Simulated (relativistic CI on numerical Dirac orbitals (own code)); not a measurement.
**Inner-shell lines of Pa⁵⁵⁺**

Method of calculation: Dirac-Coulomb-Breit CI, orbitals from a KLI potential per configuration, a model potential for QED, valence Slater integrals scaled by 0.9 (own radial code, finite nucleus).

Configuration list (outside the closed core [Ne] 3s2 3d10 4s2 4p6): 3p6, 3p5 4d, 3p5 5s, 3p5 5d. Levels of other configurations are missing.

The table holds the strongest lines. The upper levels have an inner-shell vacancy. Auger decay, open to those above the ionisation limit, is not computed, and radiative decays to configurations outside the model are missing too. Absolute energies can be off by a few tenths of a per cent, and at this charge the scaling can make term splittings too narrow, so close lines can change order. LS names give the leading component, which can be well under half, for lower levels too. Brackets number the levels in order of energy.

```
E (eV)              Upper         Lower   A (s⁻¹)  gA (s⁻¹)
3819.0   3p5 4d 3P°_1 [3]  3p6 1S_0 [1]  2.25e+13  6.76e+13
3879.7   3p5 4d 1P°_1 [8]  3p6 1S_0 [1]  2.76e+14  8.27e+14
4684.8  3p5 4d 3D°_1 [11]  3p6 1S_0 [1]  1.16e+14  3.48e+14
4814.0  3p5 5s 1P°_1 [15]  3p6 1S_0 [1]  2.35e+13  7.05e+13
5123.6  3p5 5d 3P°_1 [17]  3p6 1S_0 [1]  1.09e+13  3.26e+13
5151.0  3p5 5d 1P°_1 [21]  3p6 1S_0 [1]  1.43e+14  4.29e+14
5676.8  3p5 5s 3P°_1 [25]  3p6 1S_0 [1]  7.47e+12  2.24e+13
5988.4  3p5 5d 3D°_1 [27]  3p6 1S_0 [1]  6.78e+13  2.03e+14
```

Run time: the run behind this took 0.45 s on one thread (processor not recorded).
